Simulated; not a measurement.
The multiplicity was assumed; other spin states weren't computed. def2 core potentials replace the inner electrons of Mo. The geometry has Oh symmetry (within 0.05 Å) and had no frequency check at the DFT level, so a distortion to lower symmetry isn't ruled out.

## [Mo6Br14]2- (charge -2, multiplicity 1)

Calculation: the program with PBE-D3(BJ)/def2-SVPD // PBE-D3(BJ)/def2-SVP.

```yaml
HOMO: -0.42 eV
vertical detachment energy (Delta-SCF): 1.93 eV
total_energy: -36439.3076 Ha
```

```xyz
20

Mo     1.8750    -0.0032    -0.0011
Mo     0.0032     1.8750     0.0000
Mo     0.0011     0.0000     1.8750
Mo    -1.8750     0.0032     0.0011
Mo    -0.0032    -1.8750     0.0000
Mo    -0.0011     0.0000    -1.8750
Br     1.8689     1.8615     1.8635
Br     1.8667     1.8614    -1.8658
Br     1.8626    -1.8678     1.8635
Br     1.8604    -1.8678    -1.8657
Br    -1.8603     1.8678     1.8657
Br    -1.8626     1.8678    -1.8636
Br    -1.8667    -1.8615     1.8658
Br    -1.8689    -1.8615    -1.8635
Br     4.4806    -0.0076    -0.0027
Br     0.0076     4.4807    -0.0001
Br     0.0026     0.0001     4.4807
Br    -4.4806     0.0076     0.0027
Br    -0.0076    -4.4807     0.0001
Br    -0.0027    -0.0001    -4.4807
```
Charge -2, spin multiplicity 1.
